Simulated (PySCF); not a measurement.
Excitations are Tamm–Dancoff values on a coarser integration grid. The basis has no diffuse functions, so Rydberg states are missing or too high.

**C3H4O2, SMILES `CC(=O)C=O` (charge 0, multiplicity 1)**

Computed with TPSSh-D3(BJ)/def2-TZVP in PySCF 2.14.0.

```json
{
  "HOMO": "-6.65 eV",
  "dipole_moment": "1.02 D",
  "LUMO": "-3.30 eV",
  "HOMO–LUMO gap": "3.35 eV",
  "S1 excitation (TDA)": "2.62 eV",
  "S1 oscillator strength": "0.000",
  "T1 excitation (TDA)": "2.00 eV",
  "S1–T1 gap (TDA)": "0.62 eV",
  "total_energy": "-267.2700 Ha",
  "cost": "about 15 core-minutes (a rough figure)"
}
```

```xyz
9

C      1.1473    -0.2582    -0.2288
C     -0.0403     0.6144     0.0508
O     -0.0181     1.8253     0.1121
C     -1.3882    -0.0818     0.2761
O     -1.5289    -1.2783     0.2360
H      1.2910    -0.9602     0.5973
H      0.9561    -0.8665    -1.1172
H      2.0352     0.3544    -0.3688
H     -2.2194     0.6219     0.4786
```
Charge 0, spin multiplicity 1.
